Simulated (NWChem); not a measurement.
|  | SMILES | formula | geometry optimised at |
|---|---|---|---|
| A | ClB(S)S | BH2S2Cl | PBE0/def2-SVP |
| B | [SH][Ga]([SH])[Cl] | GaH2S2Cl | PBE0/def2-SVP |
| C | [SH][Al]([SH])[Cl] | AlH2S2Cl | PBE0/def2-SVP |
| D | [SH][In]([SH])[Cl] | InH2S2Cl | PBE0/def2-SVP |

Rank by static isotropic polarisability, lowest first, as NWChem gives it at CAM-B3LYP/def2-SVPD; def2 core potentials past Kr. Flexible species stand in one conformer each, which need not be the lowest.

A (70.1 bohr³), C (80.7 bohr³), B (84.9 bohr³), D (96.0 bohr³)
